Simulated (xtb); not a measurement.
Input for xtb:
```
$ xtb mol.xyz --gfn 0 --chrg 1 --alpb acetone --json

# file mol.xyz
4

O     -0.34180530     0.10102109    -1.68704513
C     -0.13121664     0.04098022    -0.58326032
S      0.27585043    -0.09473859     0.97470948
H     -0.89186473     0.46176743     1.40057134
```

Problem. What does this run give for the total energy, HOMO-LUMO gap, partial charges in atom order?

Solution. 
The total energy is -7.456360 Ha and the HOMO-LUMO gap is 3.81 eV. The partial charges in atom order comes out as O1 -0.06, C2 0.46, S3 0.28, H4 0.32.
